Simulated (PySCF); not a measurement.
**Electric field gradients of Au(SPMe3)Me, C$_{4}$H$_{12}$AuPS**

Geometry (Å), atoms numbered from 1 in this order:
```xyz
19

Au    0.841    1.406   -1.698
S     1.036    1.657    0.730
P     0.010   -0.008    1.135
C     0.772   -1.513    0.474
C    -0.102   -0.243    2.929
C    -1.695    0.013    0.522
H     0.203   -2.406    0.772
H     1.802   -1.576    0.852
H     0.808   -1.424   -0.622
H    -0.660   -1.159    3.172
H     0.915   -0.306    3.343
H    -0.606    0.628    3.370
H    -1.662    0.105   -0.574
H    -2.205    0.896    0.932
H    -2.227   -0.904    0.815
C     0.694    1.227   -3.725
H    -0.357    1.143   -4.046
H     1.240    0.341   -4.089
H     1.129    2.118   -4.207
```

Method: field gradients with picture change at PBE0/pcSseg-1 (x2c-TZVPall-2c with s functions decontracted on Au, pcSseg-1 with s functions decontracted on S, pcSseg-1 with s functions decontracted on P), two-component X2C with spin–orbit coupling (screened-nuclear two-electron part), no solvent, Gaussian nuclear model, PBE0-D3(BJ)/def2-SVP geometry; PySCF integrals, density fitting.

Quadrupole moments (barn): 197Au 0.547, 33S -0.0678. Density functionals give field gradients at transition metals only roughly, most of all for d10 centres.

Problem. Give Vzz, the asymmetry η and eQq/h.

Solution. 
```csv
nucleus,atoms,Vzz (au),η,eQq/h (MHz)
197Au,Au1,-5.952,0.20,-765.0
33S,S2,2.271,0.51,-36.2
```

Problem. Where would the pure NQR of 197Au at Au1 lie?

Solution. I = 3/2: ν = ½|eQq/h|(1 + η²/3)^½ = 385 MHz, an estimate for the free molecule; solids mostly lie some per cent lower.

Problem. What do the heavy atoms' gradients become without picture change?

Solution. 
```csv
atoms,with picture change,without
Au1,-5.952,-8.422
```

Vzz in au. Without picture change the untransformed operator acts on decoupled orbitals, whose amplitude near the nucleus is too large.

Time and hardware: the PySCF run behind this (19 atoms in its input) took 15 min (wall time) on one thread of Arm Neoverse V2, with a peak memory of 2.4 GiB. The host was shared, so the time is rough.
